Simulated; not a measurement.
Values are calculated unless marked as measured or tabulated.
Cl III, configuration [Ne] 3s1 3p3 4p1 (not the ground configuration). Level of theory: Dirac Kohn-Sham, revPBE, spin-unpolarised, spherical densities, point nucleus; open shells fill j = l - 1/2 first (a radial shooting solver on a logarithmic mesh with Libxc functionals).

Spin-orbit splittings of the eigenvalues, e(l+1/2) - e(l-1/2), with zeta = 2 splitting/(2l+1) and mean radii in bohr:

| shell | occ. | splitting (eV) | zeta (eV) | <r> j=l-1/2 | <r> j=l+1/2 |
|---|---|---|---|---|---|
| 2p | 6 | 1.705 | 1.137 | 0.4040 | 0.4063 |
| 3p | 3 | 0.1816 | 0.1210 | 1.522 | 1.528 |
| 3d | 0 | 0.01080 | 0.004319 | 1.890 | 1.892 |
| 4p | 1 | 0.03077 | 0.02052 | 4.041 | 4.050 |

The run behind this took 0.13 s on one thread (processor not recorded).
